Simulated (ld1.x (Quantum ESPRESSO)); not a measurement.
# LDA (PZ) ultrasoft dataset for Hf (Z = 72), scalar-relativistic all-electron reference.

ld1.x (Quantum ESPRESSO) 7.5 input, shortened:

```
&input
   title='Hf', zed=72., rel=1, dft='PZ', iswitch=3,
   config='[Xe] 4f14 5d3 6s1 6p0'
 /
 &inputp
   pseudotype=3, tm=.true., lloc=-1, rcloc=2.15,
   nlcc=.false.,
   which_augfun='PSQ', rmatch_augfun=1.70
 /
6
6S  1  0   1.00   0.00  2.05  2.70  0.0
6S  1  0   0.00   0.40  2.05  2.70  0.0
6P  2  1   0.00   0.00  3.40  3.70  0.0
6P  2  1   0.00   1.55  3.40  3.70  0.0
5D  3  2   3.00   0.00  1.50  1.95  0.0
5D  3  2   0.00   0.65  1.50  1.95  0.0
 &test
   configts(1)='5d3 6s1 6p0'
 /
```

All-electron outer shells of the reference configuration (LDA (PZ), scalar-relativistic, ld1.x):

```json
{"shell": "5p", "level (eV)": "-34.41", "outermost node (bohr)": "0.60", "outermost maximum (bohr)": "1.16"}
{"shell": "4f", "level (eV)": "-15.65", "outermost node (bohr)": "–", "outermost maximum (bohr)": "0.45"}
{"shell": "6s", "level (eV)": "-4.91", "outermost node (bohr)": "1.37", "outermost maximum (bohr)": "2.93"}
{"shell": "5d", "level (eV)": "-2.16", "outermost node (bohr)": "0.67", "outermost maximum (bohr)": "1.75"}
{"shell": "6p", "level (eV)": "-1.36", "outermost node (bohr)": "1.67", "outermost maximum (bohr)": "4.20"}
```

Q: Is a potential produced?

A: No. ld1.x (Quantum ESPRESSO) 7.5 stopped with "chargeps: negative rho": the pseudo-density turned negative during the self-consistent test, most likely because a state had been found with a wrong node count and its wave set to zero before. Before that it printed "Warning: n=1, l=0 expected 0 nodes, found 1".

Run time: the calculation behind this lasted 0.43 s of wall time on one thread (processor not recorded).
